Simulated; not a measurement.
Input:

Input:
```yaml
crystal:
  periodic: [false, false, false]
  atoms:
    - {symbol: Au, position_ang: [-0.00000000, -0.00000000, -0.38970921]}
    - {symbol: C, position_ang: [0.00000000, 0.00000000, 1.56191217]}
    - {symbol: O, position_ang: [0.00000000, 0.00000000, 2.67694432]}
basis:
  gaussian:
    orbitals: def2-TZVPD
hamiltonian:
  xc: {name: CAM-B3LYP}
total_charge: 1
magnetization: {spin_polarized: true, initial_magnetization: 2}
```

Question: What final total energy does it print?

Answer: -248.59131 Eh (CAM-B3LYP/def2-TZVPD). The basis has 120 functions.

This state (charge 1, triplet) is run at the relaxed geometry of the species with charge 1 and multiplicity 1, and is a spin state other than that species' own.
